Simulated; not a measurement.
The numbers below are computed, except where a source is named.
Ionisation ladder of protactinium, from Pa42+ to Pa44+. Each ion is in the ground configuration listed by NIST, and IE = E(next ion) - E(this ion). Level of theory: Dirac Kohn-Sham, PBEsol, spin-unpolarised, spherical densities, finite nucleus; open shells fill j = l - 1/2 first; Fermi nuclear charge, rms radius 5.6995 fm (a radial shooting solver on a logarithmic mesh with Libxc functionals).

species	configuration	E (hartree)	IE, Delta-SCF (eV)	-e(HOMO) (eV)	HOMO	<r> HOMO (bohr)	IE, NIST (eV)	kind	error (eV)
Pa42+	[Kr] 4d10 4f3	-26209.5235	1979.0	1942.1	4f5/2	0.306	1980	theory	-1.0
Pa43+	[Kr] 4d10 4f2	-26136.7978	2053.4	2016.0	4f5/2	0.303	2060	theory	-6.6
Pa44+	[Kr] 4d10 4f1	-26061.3375	2128.8	2090.9	4f5/2	0.301	2130	theory	-1.2

Reference values: NIST Atomic Spectra Database (exp. = measured, semi-emp. = semi-empirical, theory = theoretical value adopted there). The ionisation energy per charge of the ion left behind rises most, in proportion, at Pa43+ ([Kr] 4d10 4f2), from 46.022 to 46.668 eV. Spin polarisation and multiplet splitting are left out, so open shells lie too high by an amount that depends on their filling.

Beside tabulated values, note that spin-unpolarised runs miss the spin-polarisation part of the exchange energy of open shells.

Timing: 4 timed runs behind this took 0.1 to 3.6 s of wall time each, on one thread (processor not recorded).
